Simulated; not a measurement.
H₉Si₄, charge +1, singlet, geometry from GFN2-xTB (a state made from the parent by changing its charge); CCSD(T)/STO-3G.

Input for the program:
Input:
```yaml
crystal:
  periodic: [false, false, false]
  atoms:
    - {symbol: Si, position_ang: [3.03702902, 1.31239120, -0.19925029]}
    - {symbol: Si, position_ang: [0.84509366, 0.39877702, -0.35013672]}
    - {symbol: Si, position_ang: [-0.93482766, -0.58266511, 0.87048145]}
    - {symbol: Si, position_ang: [-2.92199463, -1.12710971, -0.29503311]}
    - {symbol: H, position_ang: [3.67388131, 1.35043424, -1.52102449]}
    - {symbol: H, position_ang: [3.78758058, 0.44738531, 0.71649566]}
    - {symbol: H, position_ang: [2.87759956, 2.66315328, 0.34979423]}
    - {symbol: H, position_ang: [0.45498205, 0.49349356, -1.76963869]}
    - {symbol: H, position_ang: [-0.21494122, -1.71375730, 1.48899980]}
    - {symbol: H, position_ang: [-1.06921488, 0.40776614, 1.95713409]}
    - {symbol: H, position_ang: [-3.85488053, -1.75467182, 0.63511184]}
    - {symbol: H, position_ang: [-3.45839870, 0.12027811, -0.83976795]}
    - {symbol: H, position_ang: [-2.55081353, -2.03358904, -1.38196322]}
basis:
  gaussian:
    orbitals: STO-3G
total_charge: 1
magnetization: {spin_polarized: false}
correlation: {method: ccsd_t}
```

**Question.** Write the output that the program gives for this input, abridged.

**Answer.** 
```
Functional definition: HF
498 factors; integrals over basis functions are off by at most 4.1e-5 eV
mean field evaluation 1: about -31223.7688 eV, gradient 1.4e1 eV
mean field evaluation 2: about -31223.8021 eV, gradient 1.4e1 eV
mean field evaluation 4: about -31224.9232 eV, gradient 7.1e-1 eV
mean field evaluation 8: about -31224.9267 eV, gradient 1.1e-6 eV
mean field -31224.92673183 eV, -1147.4948923792 hartree, gradient 6.4e-6 eV, S^2 0.000000; 0 other end points of the search recorded, 0 dependent functions left out
20 core orbitals not correlated
reference -31224.92673183 eV, -1147.4948923792 hartree; 12, 12 occupied and 13, 13 virtual orbitals, 498 factors
second order -4.06842632 eV of doubles, -0.00000000 eV of singles
cycle   1  -5.25494088 eV  change    -1.2e0 eV  update   9.2e-2
cycle   2  -5.87580175 eV  change   -6.2e-1 eV  update   3.5e-2
cycle   3  -5.89048658 eV  change   -1.5e-2 eV  update   5.9e-3
cycle   4  -5.89333404 eV  change   -2.8e-3 eV  update   2.6e-3
cycle   5  -5.89388934 eV  change   -5.6e-4 eV  update   8.8e-4
cycle   6  -5.89346452 eV  change    4.2e-4 eV  update   2.5e-4
cycle   7  -5.89330379 eV  change    1.6e-4 eV  update   1.1e-4
cycle   8  -5.89334512 eV  change   -4.1e-5 eV  update   3.6e-5
cycle   9  -5.89335311 eV  change   -8.0e-6 eV  update   1.1e-5
perturbative correction -0.06155570 eV, -0.0022621303 hartree
Total energy: -31230.88164064 eV, -1147.7137312416 hartree
```
